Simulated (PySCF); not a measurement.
A PySCF script (with the pyscf-properties extension) for the NMR shieldings of SMILES C#CCC[SiH2]C[SiH2][AsH2], C₅H₁₃AsSi₂, on a GFN2-xTB geometry:

```python
import basis_set_exchange as bse
import numpy as np
from pyscf import gto, dft
from pyscf.prop import nmr

atoms = """
C    -4.024391   -1.466952   -0.911646
C    -3.291048   -0.840066   -0.203674
C    -2.371534   -0.066393    0.604505
C    -1.096516    0.269370   -0.172465
Si    0.080230    1.379507    0.828386
C     1.678144    1.673877   -0.150714
Si    2.486411    0.097407   -0.866652
As    2.231956   -1.659394    0.633265
H    -4.679129   -2.020959   -1.515264
H    -2.119215   -0.637543    1.502357
H    -2.869374    0.855072    0.920605
H    -0.595719   -0.664915   -0.446228
H    -1.372425    0.757741   -1.109124
H     0.398585    0.715310    2.109281
H    -0.591903    2.658300    1.114943
H     1.491552    2.372288   -0.964296
H     2.389516    2.166522    0.511218
H     1.804511   -0.232432   -2.133690
H     3.876414    0.427039   -1.237407
H     3.271522   -2.487423   -0.063592
H     3.293493   -1.124710    1.549720
"""
names = dict.fromkeys(["C", "Si", "As", "H"], "pcSseg-1")
basis = {el: gto.basis.parse(bse.get_basis(n, elements=[el], fmt="nwchem")) for el, n in names.items()}
mol = gto.M(atom=atoms, basis=basis, charge=0, verbose=0)
mf = dft.RKS(mol, xc="PBE0")
mf.grids.level = 2
mf.grids.alignment = dft.numint.BLKSIZE   # the property module wants whole blocks of grid points
mf.conv_tol = 1e-9
mf.kernel()

calc = nmr.RKS(mf)   # GIAO
C = mf.mo_coeff
Co = C[:, mf.mo_occ > 0]
resp = mf.gen_response(singlet=True, hermi=2)
def vind(x):   # induced exchange potential for any number of trial vectors
    d = np.einsum("pi,xij,qj->xpq", C, 2 * x.reshape(-1, C.shape[1], Co.shape[1]), Co, optimize=True)
    return np.einsum("xpq,pi,qj->xij", resp(d - d.transpose(0, 2, 1)), C, Co, optimize=True).ravel()
mo1, _ = nmr.rhf.solve_mo1(calc, with_cphf=vind)
sigma = calc.kernel(mo1)
for i, s in enumerate(sigma):   # ppm
    w = np.linalg.eigvalsh((s + s.T) / 2)
    print("%2d %-2s iso %8.1f  s11 %8.1f  s22 %8.1f  s33 %8.1f" % (i, mol.atom_pure_symbol(i), w.mean(), *w))
```

**Question.** Give the expected output.

**Answer.** 
```
 0 C  iso    112.5  s11     40.8  s22     45.6  s33    251.2
 1 C  iso     96.0  s11    -11.4  s22      1.7  s33    297.5
 2 C  iso    170.2  s11    158.3  s22    168.5  s33    183.8
 3 C  iso    171.2  s11    158.9  s22    164.1  s33    190.6
 4 Si iso    388.6  s11    350.2  s22    378.1  s33    437.7
 5 C  iso    197.1  s11    189.0  s22    200.6  s33    201.7
 6 Si iso    397.5  s11    359.5  s22    391.6  s33    441.4
 7 As iso   2015.1  s11   1871.2  s22   1968.4  s33   2205.7
 8 H  iso     30.3  s11     25.0  s22     25.1  s33     40.7
 9 H  iso     29.5  s11     24.0  s22     30.1  s33     34.4
10 H  iso     29.5  s11     23.2  s22     30.2  s33     35.2
11 H  iso     30.2  s11     24.4  s22     29.6  s33     36.4
12 H  iso     30.7  s11     25.8  s22     31.1  s33     35.2
13 H  iso     27.5  s11     24.6  s22     27.3  s33     30.7
14 H  iso     27.4  s11     23.1  s22     26.0  s33     33.1
15 H  iso     31.5  s11     26.3  s22     28.1  s33     40.1
16 H  iso     31.8  s11     26.7  s22     28.6  s33     40.2
17 H  iso     27.2  s11     24.0  s22     25.3  s33     32.2
18 H  iso     26.7  s11     21.9  s22     24.9  s33     33.4
19 H  iso     29.9  s11     22.4  s22     23.6  s33     43.9
20 H  iso     30.0  s11     22.3  s22     24.9  s33     42.9
```

These numbers come from an equivalent density-fitted implementation of the same equations, which agrees with the script to about 0.01 ppm for H and up to a few tenths of a ppm for heavy atoms, so last digits may differ.

Relativistic effects, spin–orbit coupling among them, are left out; they matter for As and for the light atoms bonded to it.

Size and cost of the density-fitted run: 239 basis functions, 57 s wall time on 1 thread of an Intel Xeon Platinum 8488C, shared host; peak memory 1.2 GiB.
